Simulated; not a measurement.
Input:

```yaml
crystal:
  periodic: [false, false, false]
  atoms:
    - { symbol: Si, position_ang: [-0.6747, 0.8001, -0.2182] }
    - { symbol: C, position_ang: [0.3298, -0.9971, 0.4949] }
    - { symbol: H, position_ang: [-1.125, 0.5376, -1.5738] }
    - { symbol: H, position_ang: [-1.8999, 0.4404, 0.5515] }
    - { symbol: H, position_ang: [-0.1872, 1.9195, 0.5664] }
    - { symbol: H, position_ang: [0.9583, -0.0909, -0.3498] }
    - { symbol: Br, position_ang: [1.604, 1.3494, -1.5674] }
    - { symbol: H, position_ang: [-0.4443, -1.645, 0.1169] }
    - { symbol: H, position_ang: [1.2609, -1.5685, 0.4469] }
    - { symbol: H, position_ang: [0.1781, -0.7454, 1.5326] }
basis:
  gaussian: { orbitals: def2-SVP }
hamiltonian:
  xc: pbe0
  dispersion: d4
relax:
  f_tol: 0.15
  max_steps: 25
  restrain:
    - { distance: [0, 6], at: 2.31, k: 30.0 }
    - { distance: [5, 1], at: 1.07, k: 30.0 }
    - { distance: [0, 1], at: 3.17, k: 30.0 }
    - { distance: [5, 6], at: 2.81, k: 30.0 }
```

Command:

```bash
$ dft run input.yaml --threads 2 --pin off --max-ram 3072MiB --backend cpu --events-out ev --progress --plain --runs-dir out
```

Hardware: 2 threads of Arm Neoverse V1, with other jobs on the host.

**Question.** Roughly how long does this run take, and how much memory?

**Answer.** 32 s, with a peak of 0.21 GiB, for 11 ionic steps.
